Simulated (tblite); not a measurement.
Computed with GFN2-xTB (tblite): harmonic, unscaled wavenumbers at the GFN2-xTB geometry, gas phase. Against measured fundamentals such values can be off by several per cent, at times by over 20. Modes of hydrogen on gallium and silicon can be 10 to 20 % off. One conformer each. Thermal functions are those of the rigid rotor and harmonic oscillator, without mixing of conformers.

Question: Order these by their ideal-gas entropy at 200 K and 1 bar, highest first (cal/(mol K)).
A. `[SiH3]N[SiH2]c1ccccn1`
B. `C#C[SiH2][C@@H](F)[SiH2]CCl`
C. `CO[C@@H](F)[SiH]1COC1`
D. `C[S@@](=O)C1=C[O][GaH2-][O+]=C1`
E. `ClC(Cl)[C@H]1OC[SiH2]1`

Answer: B (96.2), D (93.2), A (91.9), C (89.1), E (82.6).

```
                         SMILES  atoms  mass (u)  symmetry number  modes under 300 cm⁻¹  ZPE (kcal/mol)  S translation (cal/(mol K))  S rotation  S vibration     S    Cp
    C#C[SiH2][C@@H](F)[SiH2]CCl     16    165.98                1                    10            61.2                         39.3        29.2         27.7  96.2  34.2
C[S@@](=O)C1=C[O][GaH2-][O+]=C1     16    203.94                1                     9            61.2                         39.9        29.5         23.9  93.2  34.6
          [SiH3]N[SiH2]c1ccccn1     19    154.04                1                     7            82.6                         39.0        29.1         23.8  91.9  31.4
          CO[C@@H](F)[SiH]1COC1     17    136.04                1                     8            78.4                         38.7        28.0         22.4  89.1  28.3
         ClC(Cl)[C@H]1OC[SiH2]1     13    155.96                1                     5            51.2                         39.1        28.4         15.1  82.6  24.5
```

Entropies and Cp are for 200 K and 1 bar.

Cost: 5 timed runs behind this (GFN2-xTB harmonic vibrations; inputs of 13 to 19 atoms) took 0.66 to 1.8 s of wall time each (median 0.91 s), on one thread of various Arm Neoverse and Intel Xeon processors. The hosts were shared with other jobs.
